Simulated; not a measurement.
F+, configuration 1s1.75 2s2 2p4 3s0.25 (fractional occupations, a model configuration).

Method: Dirac Kohn-Sham, PBE, spin-unpolarised, spherical densities, point nucleus; open shells are shared between the two j in proportion to 2j + 1; computed with a radial shooting solver on a logarithmic mesh with Libxc functionals.

Energy parts (Ry):
| part | energy |
|---|---|
| total | -185.42667 |
| kinetic | 185.33361 |
| electron-nucleus | -435.16974 |
| Hartree | 82.61493 |
| exchange-correlation | -18.20546 |

Orbitals (lengths in bohr, moments of r in powers of bohr; r(90%) holds 90 % of the orbital's charge):
\begin{tabular}{lrrrrr}
orbital & occ. & eigenvalue (Ry) & r(90%) & <r^4> & small-component weight \\ \hline
1s1/2 & 1.75 & -51.88600 & 0.313 & 0.004418 & 1.00e-03 \\
2s1/2 & 2 & -3.77439 & 1.49 & 2.128 & 1.27e-04 \\
2p1/2 & 1.33333 & -2.38054 & 1.59 & 2.949 & 1.12e-04 \\
2p3/2 & 2.66667 & -2.37428 & 1.60 & 2.969 & 1.12e-04 \\
3s1/2 & 0.25 & -0.56834 & 5.45 & 367.2 & 1.45e-05 \\
3p1/2 & 0 & -0.37658 & 6.78 & 873.4 & 1.03e-05 \\
3p3/2 & 0 & -0.37623 & 6.78 & 876.1 & 1.03e-05 \\
\end{tabular}

The highest occupied level is 3s1/2 at -7.733 eV. Summed over all electrons, <r^2> = 10.42 bohr^2, which gives a Langevin (diamagnetic) susceptibility term of -8.26 x 10^-6 cm^3/mol.

Run on one thread of a shared host, so times are rough (Arm Neoverse V2): 0.06 s of CPU time, 0.06 s wall, 13 iterations on 2546 mesh points.
